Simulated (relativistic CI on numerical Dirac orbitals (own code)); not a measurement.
# Charge states of lawrencium

Method of calculation: Dirac-Coulomb-Breit CI, separate exchange-only KLI orbitals for each configuration, QED by a radiative potential, valence Slater integrals scaled by 0.9 (own radial code, finite nucleus).

Each species is treated in one configuration, given outside its closed core. Radial values are for the open shell of highest l, unscaled and averaged over j; ζ includes the Breit term. Labels give the leading LS character, summed over repeated terms.

| Ion | Configuration | Its lowest level | LS weight (%) | ζ (cm⁻¹) | Next level | E (cm⁻¹) | F² (cm⁻¹) | F⁴ (cm⁻¹) |
| --- | --- | --- | --- | --- | --- | --- | --- | --- |
| Lr⁴⁹⁺ | 4d10 4f8 | J = 6 (mixed) | 30 | 59070 | J = 4 (mixed) | 13615 | 402800 | 263900 |
| Lr⁵⁰⁺ | 4d10 4f7 | J = 7/2 (mixed) | 21 | 60230 | J = 7/2 (mixed) | 149450 | 406600 | 266500 |
| Lr⁵¹⁺ | 4d10 4f6 | J = 0 (mixed) | 45 | 61410 | 5D_1 | 176190 | 410400 | 269200 |
| Lr⁵²⁺ | 4d10 4f5 | J = 5/2 (mixed) | 35 | 62610 | J = 7/2 (mixed) | 180110 | 414100 | 271800 |
| Lr⁵³⁺ | 4d10 4f4 | J = 4 (mixed) | 40 | 63830 | J = 2 (mixed) | 51313 | 417900 | 274500 |
| Lr⁵⁴⁺ | 4d10 4f3 | 4I°_9/2 | 57 | 65070 | J = 3/2 (mixed) | 70099 | 421600 | 277100 |
| Lr⁵⁵⁺ | 4d10 4f2 | 3H_4 | 79 | 66320 | 3F_2 | 43962 | 425400 | 279700 |
| Lr⁵⁶⁺ | 4d10 4f | 2F°_5/2 | 100 | 67590 | 2F°_7/2 | 237340 |  |  |
| Lr⁵⁷⁺ | 4d10 | 1S_0 | 100 |  |  |  |  |  |
| Lr⁵⁸⁺ | 4d9 | 2D_5/2 | 100 | 317200 | 2D_3/2 | 794370 |  |  |
| Lr⁵⁹⁺ | 4d8 | 3F_4 | 83 | 320900 | J = 2 (mixed) | 41359 | 371200 | 252800 |
| Lr⁶⁰⁺ | 4d7 | 4F_9/2 | 52 | 324600 | J = 3/2 (mixed) | 60363 | 372900 | 253900 |
| Lr⁶¹⁺ | 4d6 | J = 4 (mixed) | 43 | 328300 | J = 2 (mixed) | 39038 | 374600 | 255100 |
| Lr⁶²⁺ | 4d5 | J = 5/2 (mixed) | 28 | 332100 | J = 5/2 (mixed) | 760730 | 376300 | 256300 |
| Lr⁶³⁺ | 4d4 | 3P_0 | 62 | 335900 | 5D_1 | 791710 | 377900 | 257500 |
| Lr⁶⁴⁺ | 4d3 | J = 3/2 (mixed) | 43 | 339700 | 4F_5/2 | 803550 | 379600 | 258700 |
| Lr⁶⁵⁺ | 4d2 | 3F_2 | 70 | 343600 | 3P_0 | 111530 | 381300 | 259800 |
| Lr⁶⁶⁺ | 4d | 2D_3/2 | 100 | 347500 | 2D_5/2 | 870380 |  |  |
| Lr⁶⁷⁺ | 3d10 4s2 4p6 | 1S_0 | 100 |  |  |  |  |  |
| Lr⁶⁸⁺ | 3d10 4s2 4p5 | 2P°_3/2 | 100 | 3.082e+06 | 2P°_1/2 | 4.6227e+06 |  |  |
| Lr⁶⁹⁺ | 3d10 4s2 4p4 | 3P_2 | 67 | 3.108e+06 | 1S_0 | 110800 | 388800 |  |
| Lr⁷⁰⁺ | 3d10 4s2 4p3 | J = 3/2 (mixed) | 49 | 3.135e+06 | 4S°_3/2 | 4.6186e+06 | 390000 |  |
| Lr⁷¹⁺ | 3d10 4s2 4p2 | 3P_0 | 68 | 3.162e+06 | 3P_1 | 4.6697e+06 | 391300 |  |
| Lr⁷²⁺ | 3d10 4s2 4p | 2P°_1/2 | 100 | 3.189e+06 | 2P°_3/2 | 4.7834e+06 |  |  |

Run times: 24 timed runs behind this took 0.04 to 0.11 s of wall time each (median 0.05 s), on one thread (processor not recorded).
